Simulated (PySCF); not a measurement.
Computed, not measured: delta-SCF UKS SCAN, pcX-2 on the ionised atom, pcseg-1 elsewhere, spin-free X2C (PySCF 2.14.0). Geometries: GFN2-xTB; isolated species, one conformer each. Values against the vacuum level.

Question: Order these sites by rising C 1s binding energy.
A. C3 in `[CH3:1][CH2:2][CH2:3][CH:4]=[O:5]`
B. C6 in `[F:1][c:2]1[s:3][n:4][n:5][c:6]1[SiH3:7]`
C. Carbon in `FC(F)(F)[SiH2]S`
D. C1 in `[CH2:1]=[C:2]([CH3:3])[SiH2:4][Cl:5]`
E. C5 in `[CH2:1]=[CH:2][CH2:3][O:4][CH3:5]`

Answer: D (290.27 eV), A (291.06 eV), B (291.37 eV), E (291.99 eV), C (297.68 eV).

The highest is bonded to 3 F and Si, the lowest to C (double bond) and 2 H; the range is 7.41 eV.

Question: Order these sites by rising Si 1s binding energy.
A. Silicon in `Fc1snnc1[SiH3]`
B. Silicon in `C=C(C)[SiH2]Cl`
C. Silicon in `FC(F)(F)[SiH2]S`

Answer: A (1846.97 eV), B (1847.32 eV), C (1847.88 eV).

From the lowest up, the atoms are bonded to: C and 3 H (1846.97); Cl, C and 2 H (1847.32); S, C and 2 H (1847.88).

Timing: 5 timed runs behind this (inputs of 9 to 13 atoms) took 21 s to 1.8 min of wall time each (median 47 s), on one thread of Arm Neoverse N1 or Intel Xeon 6975P-C (where recorded). Some hosts were shared with other jobs.
